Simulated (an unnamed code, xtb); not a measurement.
Relative energy of two structures of GaH2OSi

We compare a, `[OH][Ga][SiH]`, a doublet, with b, a doublet given by its coordinates. Both are isolated molecules in the gas phase, relaxed with PBE-D3(BJ)/def2-SVP; the shapes shown needn't be the lowest conformers.

a (Å):

```xyz
5

Ga   -2.2453   -0.7268   -1.7808
O    -3.6194    0.0462   -2.6481
Si   -0.5071   -1.8579   -0.6852
H    -3.3622    0.6974   -3.3292
H    -0.5535   -0.5154    0.1177
```

b (Å):

| atom | x (Å) | y (Å) | z (Å) |
| --- | --- | --- | --- |
| Ga | -2.6051 | -1.7500 | -3.0622 |
| O | -2.8596 | 0.0344 | -1.7404 |
| Si | -1.8430 | -1.0686 | -0.6863 |
| H | -2.4890 | 0.8989 | -2.0026 |
| H | -0.5069 | -0.2956 | -0.8244 |

Close contacts (Å): Ga1–O2 2.24, Ga1–Si3 2.59, O2–Si3 1.83, O2–H4 0.98, Si3–H5 1.55.

Task: Estimate which is lower in electronic energy at CCSD(T)/def2-SVP, and by roughly how much.

Result: The CCSD(T)/def2-SVP calculation puts structure b lower, by 6.0 kcal/mol.

How the difference moves with the method:

| level | geometry | E(b) − E(a) (kcal/mol) | departure from the last row (kcal/mol) | job, with rough time for the two |
| --- | --- | --- | --- | --- |
| PBE-D3(BJ)/def2-SVP | PBE-D3(BJ)/def2-SVP | −7.8 | −1.8 | optimisation, 67 s |
| HF/def2-SVP | PBE-D3(BJ)/def2-SVP | −11.1 | −5.1 | part of the CCSD(T) run |
| MP2/def2-SVP | PBE-D3(BJ)/def2-SVP | −2.7 | +3.3 | part of the CCSD(T) run |
| CCSD(T)/def2-SVP | PBE-D3(BJ)/def2-SVP | −6.0 |  | single point, 13 s |

None of the levels shown reverses the order. The largest departure from CCSD(T)/def2-SVP is that of HF/def2-SVP, 5.1 kcal/mol. Levels run at GFN2-xTB geometries aren't shown.

With harmonic frequencies from PBE-D3(BJ)/def2-SVP (ideal gas, rigid rotor, one conformer each, 298.15 K, 1 atm): the zero-point term adds +1.0 kcal/mol; ΔH is −5.5 and ΔG −4.6 kcal/mol.

Open shells are spin-unrestricted, with notable spin contamination under HF/def2-SVP, MP2/def2-SVP, CCSD(T)/def2-SVP. The correlated steps freeze 15 core orbitals; the filled d shell of Ga is correlated, in a basis made for valence electrons. Programs: unnamed code; the last row on 1 thread of Intel(R) Xeon(R) 6975P-C (Granite Rapids) on a shared host.

Timing: 14 timed runs behind this (inputs of 5 atoms), on one thread of Intel Xeon 6975P-C (Granite Rapids). The machines were shared with other jobs. The unnamed code was a development build.
